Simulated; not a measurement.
Fr II, configuration [Hg] 7s(up 0.5, down 0.5) 6p(up 2.75, down 2.25) (fractional occupations, a model configuration). All-electron calculation, scalar-relativistic Kohn-Sham, BLYP, spin-polarised, spherical densities, finite nucleus; Fermi nuclear charge, rms radius 5.6951 fm. Program: a radial shooting solver on a logarithmic mesh with Libxc functionals. Some entries of the table are withheld. Estimate them.

orbital,occ.,eigenvalue (eV),<1/r> (bohr^-1),<r^2> (bohr^2)
1s up,1,-101327.3,111.3,0.0003056
1s down,1,-101327.3,111.3,0.0003056
2s up,1,-18546.81,26.21,0.004600
2s down,1,-18546.80,26.21,0.004600
2p up,3,-15687.72,22.50,0.004005
2p down,3,-15687.71,22.50,0.004005
3s up,1,-4582.125,9.697,0.02949
3s down,1,-4582.116,9.697,0.02949
3p up,3,-3775.924,8.639,0.03102
3p down,3,-3775.914,8.639,0.03102
3d up,5,-3013.760,8.065,0.02575
3d down,5,-3013.751,8.065,0.02575
4s up,1,-1115.426,4.207,0.1384
4s down,1,-1115.412,4.207,0.1384
4p up,3,-851.4233,3.747,0.1598
4p down,3,-851.4081,3.747,0.1598
4d up,5,-564.7970,3.380,0.1764
4d down,5,-564.7802,3.380,0.1764
4f up,7,-253.6349,3.019,0.1863
4f down,7,-253.6167,3.019,0.1863
5s up,1,-230.9929,1.842,0.6285
5s down,1,-230.9540,1.842,0.6285
5p up,3,-152.9366,1.589,0.8066
5p down,3,-152.8986,1.589,0.8064
5d up,5,(1),1.273,1.219
5d down,5,(2),1.274,1.216
6s up,1,-37.3819,0.7474,3.385
6s down,1,-37.0966,0.7484,3.382
6p up,2.75,-20.5092,0.5873,5.343
6p down,2.25,-20.2043,0.5864,5.372
7s up,0.5,-7.4609,0.2834,(3)
7s down,0.5,-7.4108,0.2817,(4)

Answer. 
(1) 5d up eigenvalue (eV): -66.9740
(2) 5d down eigenvalue (eV): -66.9063
(3) 7s up <r^2> (bohr^2): 21.85
(4) 7s down <r^2> (bohr^2): 22.05

The calculation behind this needed 0.4 s of wall time on one thread (processor not recorded).
